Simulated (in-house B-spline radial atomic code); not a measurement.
Ionisation energies along the 37-electron series, configuration [Kr] 4d1, as differences of self-consistent energies. Dirac energy differences include first-order Breit, QED and recoil terms. NIST's values go from ground level to ground level; the uncertainty of those that are theory runs from under 0.1 % in few-electron ions to several per cent in heavy many-electron ones. Computed with a radial B-spline atomic code at the basis-set limit: Dirac-Hartree-Fock, average of the configuration, finite nuclei.

```csv
ion,configuration after,ionisation energy (eV),IE/(q+1)² (eV),Breit and QED recoil part (eV),tabulated value (eV),tabulated kind,computed minus tabulated (eV)
Tm32+,[Ar] 3d10 4s2 4p6,1247.1,1.1452,-0.46977,1255,tabulated theory,-8
Yb33+,[Ar] 3d10 4s2 4p6,1315.4,1.1379,-0.51283,1324,tabulated theory,-9
Lu34+,[Ar] 3d10 4s2 4p6,1385.5,1.131,-0.55826,1395,tabulated theory,-9
Hf35+,[Ar] 3d10 4s2 4p6,1457.4,1.1245,-0.60607,1467,tabulated theory,-10
Ta36+,[Ar] 3d10 4s2 4p6,1531.0,1.1183,-0.65638,1542,tabulated theory,-11
W37+,[Ar] 3d10 4s2 4p6,?,?,?,?,semi-empirical,?
Re38+,[Ar] 3d10 4s2 4p6,?,?,?,?,tabulated theory,?
Os39+,[Ar] 3d10 4s2 4p6,1762.3,1.1015,-0.82271,1776,tabulated theory,-14
Ir40+,[Ar] 3d10 4s2 4p6,1843.0,1.0964,-0.88351,1857,tabulated theory,-14
Pt41+,[Ar] 3d10 4s2 4p6,1925.4,1.0915,-0.94709,1941,tabulated theory,-16
Au42+,[Ar] 3d10 4s2 4p6,2009.5,1.0868,-1.0135,2026,tabulated theory,-16
Hg43+,[Ar] 3d10 4s2 4p6,2095.5,1.0824,-1.0828,2113,tabulated theory,-18
Tl44+,[Ar] 3d10 4s2 4p6,2183.2,1.0781,-1.1551,2202,tabulated theory,-19
Pb45+,[Ar] 3d10 4s2 4p6,2272.7,1.074,-1.2304,2292,tabulated theory,-19
Bi46+,[Ar] 3d10 4s2 4p6,2363.9,1.0701,-1.3087,2385,tabulated theory,-21
Po47+,[Ar] 3d10 4s2 4p6,2456.9,1.0664,-1.3903,2480,tabulated theory,-23
At48+,[Ar] 3d10 4s2 4p6,2551.7,1.0628,-1.475,2576,tabulated theory,-24
Rn49+,[Ar] 3d10 4s2 4p6,?,?,?,?,tabulated theory,?
Fr50+,[Ar] 3d10 4s2 4p6,2746.7,1.056,-1.6544,2774,tabulated theory,-27
Ra51+,[Ar] 3d10 4s2 4p6,2846.8,1.0528,-1.7492,2876,tabulated theory,-29
Ac52+,[Ar] 3d10 4s2 4p6,2948.8,1.0498,-1.8474,2980,tabulated theory,-31
Th53+,[Ar] 3d10 4s2 4p6,3052.5,1.0468,-1.9492,3086,tabulated theory,-33
Pa54+,[Ar] 3d10 4s2 4p6,3158.0,1.044,-2.0545,3193,tabulated theory,-35
U55+,[Ar] 3d10 4s2 4p6,3265.4,1.0413,-2.1635,3301,tabulated theory,-36
```

Fill in the row of W37+.

ionisation energy (eV): 1606.3; IE/(q+1)² (eV): 1.1124; Breit and QED recoil part (eV): -0.70922; tabulated value (eV): 1621.7; computed minus tabulated (eV): -15.

Fill in the row of Re38+.

ionisation energy (eV): 1683.5; IE/(q+1)² (eV): 1.1068; Breit and QED recoil part (eV): -0.76464; tabulated value (eV): 1696; computed minus tabulated (eV): -13.

Fill in the row of Rn49+.

ionisation energy (eV): 2648.3; IE/(q+1)² (eV): 1.0593; Breit and QED recoil part (eV): -1.563; tabulated value (eV): 2674; computed minus tabulated (eV): -26.

Where a p, d or f electron is removed, the computed value is a mean over both j, so part of the spin-orbit splitting enters the gap to the tabulated one, beside averaging over terms, missing correlation and the tabulated value's own uncertainty.

Time and hardware: 48 timed runs behind this took 0.39 to 1.1 s of wall time each (median 0.63 s), on one thread (processor not recorded).
